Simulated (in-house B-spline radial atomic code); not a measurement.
Ionisation energies with and without relativity, with size and susceptibility from the Dirac run. Dirac energy differences include first-order Breit, QED and recoil terms. NIST's values go from ground level to ground level; the uncertainty of those that are theory runs from under 0.1 % in few-electron ions to several per cent in heavy many-electron ones. Computed with a radial B-spline atomic code at the basis-set limit: non-relativistic Hartree-Fock and Dirac-Hartree-Fock, averages of the configuration (point nuclei without relativity, finite nuclei with it).

Some pairs differ by more than the removed electron.

```tsv
ion	configuration	configuration after	ionisation non-relativistic (eV)	ionisation Dirac Breit and QED (eV)	tabulated value (eV)	tabulated kind	radius at density 0.001 (bohr)	diamagnetic susceptibility (10⁻⁶ cm³/mol)
Se	[Ar] 3d10 4s2 4p4	[Ar] 3d10 4s2 4p3	9.940	9.906	9.752368	measured	4.283	-32.466
Tc	[Kr] 4d5 5s2	[Kr] 4d5 5s1	6.136	6.392	7.11938	measured	4.846	-48.727
Sn	[Kr] 4d10 5s2 5p2	[Kr] 4d10 5s2 5p1	6.418	6.366	7.343918	measured	4.786	-49.247
Ce	[Xe] 4f1 5d1 6s2	[Xe] 4f1 5d2	?	?	?	measured	?	?
Hf	[Xe] 4f14 5d2 6s2	[Xe] 4f14 5d1 6s2	6.855	5.444	6.82507	measured	5.066	-59.344
Bi	[Xe] 4f14 5d10 6s2 6p3	[Xe] 4f14 5d10 6s2 6p2	?	?	?	measured	?	?
Db	[Rn] 5f14 6d3 7s2	[Rn] 5f14 6d2 7s2	8.605	5.425	6.8	tabulated theory	4.954	-69.823
```

(1) Fill in the row of Ce.

(2) Fill in the row of Bi.

## Answers

(1) ionisation non-relativistic (eV): 4.007; ionisation Dirac Breit and QED (eV): 5.082; tabulated value (eV): 5.5386; radius at density 0.001 (bohr): 5.506; diamagnetic susceptibility (10⁻⁶ cm³/mol): -78.096.

(2) ionisation non-relativistic (eV): 7.357; ionisation Dirac Breit and QED (eV): 7.351; tabulated value (eV): 7.285516; radius at density 0.001 (bohr): 4.804; diamagnetic susceptibility (10⁻⁶ cm³/mol): -60.365.

Cost: 28 timed runs behind this took 0.07 to 3.4 s of wall time each (median 0.77 s), on one thread (processor not recorded).
